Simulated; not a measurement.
Program: an electronic-structure code.

input.yaml

```yaml
crystal:
  lattice:
    - [4.58, 0.0, 0.0]
    - [2.29, 3.966396, 0.0]
    - [0.0, 0.0, 15.58843]
  atoms:
    - { symbol: Be, position: [0.0, 0.0, 0.0641501] }
    - { symbol: Be, position: [0.5, 0.0, 0.0641501] }
    - { symbol: Be, position: [0.0, 0.5, 0.0641501] }
    - { symbol: Be, position: [0.5, 0.5, 0.0641501] }
    - { symbol: Be, position: [-0.16356949, 0.33157347, 0.17790701] }
    - { symbol: Be, position: [0.33217732, 0.33171409, 0.17795214] }
    - { symbol: Be, position: [-0.16630888, 0.83292177, 0.17682523] }
    - { symbol: Be, position: [0.33221162, 0.83566008, 0.17793103] }
    - { symbol: Be, position: [-0.00573929, -0.00708473, 0.28902508] }
    - { symbol: Be, position: [0.51390915, -0.00740047, 0.28888899] }
    - { symbol: Be, position: [-0.00580284, 0.51232422, 0.28896728] }
    - { symbol: Be, position: [0.50038046, 0.49937215, 0.29362065] }
    - { symbol: Au, position: [0.16963784, 0.16464553, 0.39981962] }
basis:
  ecutwfc: 420.0
kpoints:
  mp_grid: { grid: [6, 6, 1] }
hamiltonian:
  xc: lda
scf:
  occupations: { method: gaussian, width: 0.05 }
  lower_state_search: "off"
  max_iter: 59
neb:
  images: 7
  f_tol: 0.03
  initial_path: linear
  max_iterations: 8
  constraints: [{ sites: [0, 1, 2, 3] }]
  final_atoms:
    - { symbol: Be, position: [0.0, 0.0, 0.0641501] }
    - { symbol: Be, position: [0.5, 0.0, 0.0641501] }
    - { symbol: Be, position: [0.0, 0.5, 0.0641501] }
    - { symbol: Be, position: [0.5, 0.5, 0.0641501] }
    - { symbol: Be, position: [-0.16778836, 0.33566004, 0.17793103] }
    - { symbol: Be, position: [0.33369114, 0.33292173, 0.17682523] }
    - { symbol: Be, position: [-0.16782266, 0.83171405, 0.17795214] }
    - { symbol: Be, position: [0.33643053, 0.83157343, 0.17790701] }
    - { symbol: Be, position: [0.00038048, -0.00062789, 0.29362065] }
    - { symbol: Be, position: [0.49419718, 0.01232418, 0.28896728] }
    - { symbol: Be, position: [0.01390917, 0.49259949, 0.28888899] }
    - { symbol: Be, position: [0.49426073, 0.49291523, 0.28902508] }
    - { symbol: Au, position: [0.66963786, -0.33535451, 0.39981962] }
  order_check: true
  optimiser: bfgs
```

Command:

```bash
$ dft run input.yaml --threads 2 --pin off --max-ram 5120MiB --backend cpu --events-out ev --progress --plain --runs-dir out
```

Question: What happens when this is run?

Answer: The input was rejected before any iteration.

```
Error: YAML parse error: error: line 51 column 14: unknown variant `bfgs`, expected one of quadratic_models, fire, lbfgs
  --> <input>:51:14
   |
49 |     - { symbol: Au, position: [0.66963786, -0.33535451, 0.39981962] }
50 |   order_check: true
51 |   optimiser: bfgs
   |              ^ unknown variant `bfgs`, expected one of quadratic_models, fire, lbfgs
52 | checkpoint: { write: ck, compress: false, write_wavefunctions: false, write_ev…
```

Time and hardware: the LDA path search behind this (13 atoms in its input) lasted 0.03 s of wall time on 2 threads of Arm Neoverse N1. The host was shared with other jobs. The program was a development build.
